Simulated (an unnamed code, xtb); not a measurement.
**Ranking isomers of C2H10B2N2**

6 gas-phase structures of C2H10B2N2, from a drawn sample of its isomers (lower ones may exist). Each was relaxed with GFN2-xTB; where two conformers were screened, the lower at r2SCAN-D4/def2-SVP is listed:

A. `BNBN(C)C`, a singlet
B. `CB(C)NBN`, a singlet
C. `BNB(C)NC`, a singlet
D. `CBN(C)BN`, a singlet
E. `BNBNCC`, a singlet
F. `BNB(N)CC`, a singlet

**Question.** Make a reasoned guess at their ranking by r2SCAN-D4/def2-SVP single-point energy.

**Answer.** Calculated order at r2SCAN-D4/def2-SVP: B (0.0), F (14.0), C (18.8), D (19.2), E (27.2), A (34.2) kcal/mol. Less than 1 kcal/mol parts C and D, so the order within that pair means little.

Energies above the lowest of each column, in kcal/mol; the last columns are at B3LYP-D3(BJ)/def2-SVP geometries and were run for some of them only (a dash: not run or not comparable):

| structure | GFN2-xTB | HF/STO-3G | r2SCAN-D4/def2-SVP | B3LYP-D3(BJ)/def2-SVP | CCSD(T)/def2-SVP + ΔMP2/def2-TZVPP |
| --- | --- | --- | --- | --- | --- |
| B | 6.2 | 0.0 | 0.0 | 0.0 | 0.0 |
| F | 6.1 | 10.7 | 14.0 | 12.3 | 12.3 |
| C | 5.9 | 12.4 | 18.8 | 16.8 | 18.4 |
| D | 7.0 | 14.6 | 19.2 | 17.7 | – |
| E | 0.0 | 18.2 | 27.2 | – | – |
| A | 0.2 | 21.9 | 34.2 | – | – |

CCSD(T)/def2-SVP + ΔMP2/def2-TZVPP puts B lowest of those it was run on; GFN2-xTB picks E. Flexible structures stand in one conformer each, not always the lowest. Frequencies (GFN2-xTB) were run for B, C, F alone. ΔMP2 is the change of the MP2 energy from the smaller to the larger basis.

Over these structures GFN2-xTB departs from r2SCAN-D4/def2-SVP by 10.6 kcal/mol on average once a common shift is removed. The r2SCAN-D4/def2-SVP energy: about 1.6 s on a shared host (unnamed code).

Hardware for the timed runs behind this: 4 threads of Arm Neoverse V1. The machines were shared, and the unnamed code was a development build.
